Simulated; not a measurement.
Gas-phase electronic energies from the program, PBE0-D4/def2-TZVP geometries. CCSD(T)/CBS adds triple-zeta CCSD(T) − MP2 to the extrapolated MP2 energy (def2 sets, frozen cores). This one scheme is used for every species. Functionals use def2-TZVPP. HSE06 is defined as in plane-wave codes. One conformer a species, not always the lowest.

Reaction (cleavage of the Si–Al bond): `C[SiH2][AlH][OH]` + `O[SiH2]F` → `C[SiH2]O[SiH2]F` + `[OH][AlH2]`

(1) Is it downhill or uphill in electronic energy at CCSD(T)/CBS, and by how much? (Estimate.)

(2) What do these levels give: PBE-D4, HSE06-D4, r2SCAN, PBE0, CCSD(T)/def2-SVP, HF/CBS(def2)? (Estimate.)

(3) What do rigid-rotor, harmonic-oscillator terms from PBE0-D4/def2-TZVP frequencies (298.15 K, 1 bar) make of the CCSD(T)/CBS value? (Best estimate.)

Largest T1 diagnostic among the species: 0.012.

## Answers

(1) The calculation gave: Downhill: ΔE = -112.0 kJ/mol.

(2) The program gave: PBE-D4 -85.1, HSE06-D4 -93.8, r2SCAN -106.1, PBE0 -92.3, CCSD(T)/def2-SVP -105.1, HF/CBS(def2) -141.0 kJ/mol.

(3) The calculation gave: ΔZPE = -6.4 kJ/mol, ΔH = -118.9 kJ/mol, ΔS = -1 J/(mol·K), ΔG = -118.6 kJ/mol. Modes under 50 cm⁻¹ make the entropy rough.

At CCSD(T), def2-SVP lies +6.9 kJ/mol from the extrapolated value and def2-TZVPP +1.2 kJ/mol. From BLYP to BHLYP (50 % exact exchange), in def2-TZVPP and without D4, ΔE moves by −19.7 kJ/mol.

Wall times of runs on species here (5 to 12 atoms): HSE06-D4/def2-TZVPP single point, 1.7 s on 2 threads; CCSD(T)/def2-TZVPP single point (4 runs), 2.9 s to 6.1 min each on 2 to 4 threads. They ran on Arm Neoverse N1 or Intel Xeon Platinum 8488C (where recorded). Some hosts were shared with other jobs. The program was a development build.
